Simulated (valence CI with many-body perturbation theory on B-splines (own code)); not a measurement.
Values are calculated unless marked as measured or tabulated.
**Sensitivity of CI+MBPT for W⁵⁹⁺**

Level of theory: relativistic CI+MBPT: five valence electrons over a frozen Dirac-Fock core [Ne], radial functions for each j: 6 s, 6 p, 5 d, 3 f, 1 g, with the one-electron correlation potential Σ1 (screened to all orders), the two-electron term Σ2, the three-electron term Σ3, Breit, model QED; selected single and double excitations, second order for the rest, scaled by the run's own slope (own B-spline code, finite nucleus).

The last digits are not significant, and no measured levels were compared; by estimate large intervals hold to a few tenths of a per cent, small ones and those within an open d or f shell to about a per cent. Among the levels kept, up to 710 cm⁻¹ of a level comes from second order outside the variational space, and about a tenth of that is noise between levels of different J, which matters for small intervals.

The reference run has the lowest level (3s^2 3p1/2^2 3p3/2) J=3/2 and an ionisation energy of 6104.27 eV. Its largest variational space holds 10000 state functions.

Levels are named by their leading jj configuration (3d3/2^4 stands for four electrons in 3d with j = 3/2), which in mixed levels can hold well under half, so a name can repeat and another be missing. Letters in brackets count levels of one name in rising energy.

Changed runs:
A. highest l in the core sums 6 → 4
B. logarithmic knot step 0.27 → 0.33
C. Breit term on → off; QED terms on → off
D. correlating orbitals by l 3 3 3 2 1 → 2 2 1 1 0; natural orbitals for correlation on → off (bad on purpose)

Excitation energies of the reference run in cm⁻¹, and shifts in cm⁻¹:

```csv
Level,Reference,A,B,C,D
(3s^2 3p1/2^2 3d3/2) J=3/2,1852460,-244,+4.9,+13357,+826
(3s^2 3p1/2^2 3d5/2) J=5/2,2613830,-226,+4.5,+30931,+1042
(3s^2 3p1/2 3p3/2^2) J=3/2,2752940,+14,-1.8,+30681,-1017
(3s^2 3p1/2 3p3/2^2) J=5/2,2848260,+13,-1.8,+35705,-249
(3s^2 3p1/2 3p3/2^2) J=1/2,2972210,+12,-1.7,+29422,+148
(3s 3p1/2^2 3p3/2^2) J=5/2,4159650,-56,+0.7,+40020,-973
(3s 3p1/2^2 3p3/2^2) J=3/2,4399680,-103,+1.2,+38830,-185
(3s 3p1/2^2 3p3/2^2) J=1/2,4415340,-72,+0.9,+35331,+47
(3s^2 3p1/2 3p3/2 3d3/2) J=5/2 [a],4584680,-229,+3.1,+49351,-216
(3s^2 3p1/2 3p3/2 3d3/2) J=1/2 [a],4611130,-229,+3.1,+43102,-522
(3s^2 3p1/2 3p3/2 3d3/2) J=3/2 [a],4613140,-216,+2.9,+46339,-292
(3s^2 3p1/2 3p3/2 3d3/2) J=7/2,4684200,-230,+3.2,+54639,+703
Ionisation energy (eV),6104.27,+0.013,+0.00017,+5.76,-0.50
```

Timing: 5 timed runs behind this needed 22 to 29 s of wall time each (median 28 s), on one thread of Arm Neoverse N1. The hosts were shared with other jobs, which can slow a run.
